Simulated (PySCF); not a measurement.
A species of formula C2H7BF2Si has this rotational fingerprint, computed with PBE0-D3(BJ)/def2-SVP geometry optimisation, gas phase in PySCF 2.14.0:

* Rotational constants: A = 4250, B = 1685, C = 1415 MHz
* Dipole components: |μa| = 1.28 D, |μb| = 0.13 D, |μc| = 0.96 D
* Inertial defect: -61.73 u·Å²
* κ: -0.81

**Question.** Which structure is it? (One computed conformer of each.)
A. `[CH3:1][SiH2:2][CH2:3][B:4]([F:5])[F:6]` with C1–Si2–C3–B4 -60°, Si2–C3–B4–F5 -93°
B. `[F:1][B:2]([F:3])[CH2:4][CH2:5][SiH3:6]` with F1–B2–C4–C5 25°, B2–C4–C5–Si6 71°
C. `[CH3:1][C@@H:2]([SiH3:3])[B:4]([F:5])[F:6]` with C1–C2–B4–F5 160°

**Answer.** A. It is C[SiH2]CB(F)F, an asymmetric top, point group C1. The candidates at the same level (rigid rotor, commonest isotopes):

| SMILES | A (MHz) | B (MHz) | C (MHz) | μa (D) | μb (D) | μc (D) | Δ (u·Å²) | point group | rotor |
| --- | --- | --- | --- | --- | --- | --- | --- | --- | --- |
| C[SiH2]CB(F)F | 4250 | 1685 | 1415 | 1.28 | 0.13 | 0.96 | -61.73 | C1 | asymmetric top |
| FB(F)CC[SiH3] | 4811 | 1394 | 1341 | 0.75 | 1.36 | 0.90 | -90.53 | C1 | near-prolate asymmetric top |
| C[C@@H]([SiH3])B(F)F | 3462 | 2017 | 1532 | 1.24 | 0.81 | 0.82 | -66.78 | C1 | asymmetric top |

`C[C@@H]([SiH3])B(F)F` has B 20 % too high; `FB(F)CC[SiH3]` has B 17 % too low. No structure here is proved a minimum.

Timing: 3 timed runs behind this (PBE0-D3(BJ)/def2-SVP geometry optimisation; inputs of 13 atoms) took 62 s to 2.1 min of wall time each, on one thread of Arm Neoverse V1 or Arm Neoverse V2. The hosts were shared, so the times are rough.
